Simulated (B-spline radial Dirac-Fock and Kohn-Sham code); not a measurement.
The free americium atom: differential elastic cross section for positrons at 7.28 keV

Model: relativistic (Dirac) partial waves in the static field of the Dirac-Fock atom, without polarisation or absorption potentials. Program: an atomic code on a B-spline grid.

Input file task.json (cfg lists n, l and occupation; rrms is the nuclear radius in fm):

```json
{"items": [{
  "Z": 95,
  "q": 0,
  "cfg": [[1, 0, 2], [2, 0, 2], [2, 1, 6], [3, 0, 2], [3, 1, 6], [3, 2, 10], [4, 0, 2], [4, 1, 6], [4, 2, 10], [4, 3, 14], [5, 0, 2], [5, 1, 6], [5, 2, 10], [5, 3, 7], [6, 0, 2], [6, 1, 6], [7, 0, 2]],
  "A": 243,
  "rrms": 5.9048,
  "do": "elastic",
  "energies": [[7280.0, 1]],
  "theta": [5, 10, 15, 20, 25, 30, 35, 40, 45, 50, 55, 60, 65, 70, 75, 80, 85, 90, 95, 100, 105, 110, 115, 120, 125, 130, 135, 140, 145, 150, 155, 160, 165, 170, 175]
}]}
```

Command: `python xray2_run.py task.json out`

```csv
θ (°),dσ/dΩ (Å²/sr)
5,10.2
10,1.40
15,0.423
20,0.183
25,0.0942
30,0.0538
35,0.0335
40,0.0223
45,0.0157
50,0.0114
55,0.00864
60,0.00671
65,0.00534
70,0.00433
75,0.00357
80,0.00299
85,0.00254
90,0.00218
95,0.00190
100,0.00167
105,0.00148
110,0.00133
115,0.00120
120,0.00110
125,0.00101
130,0.000936
135,0.000876
140,0.000825
145,0.000783
150,0.000749
155,0.000722
160,0.000700
165,0.000684
170,0.000672
175,0.000665
```

The total elastic cross section is 1.36 Å², the first transport cross section 0.0407 Å² and the second, weighted with (3/2) sin²θ, 0.0843 Å². The mean deflection is ⟨1 − cos θ⟩ = 0.0298, and 0.55 % of the collisions scatter beyond 90°.

Values without a named source are computed, but for edge energies of neutral atoms, which are taken from tables.
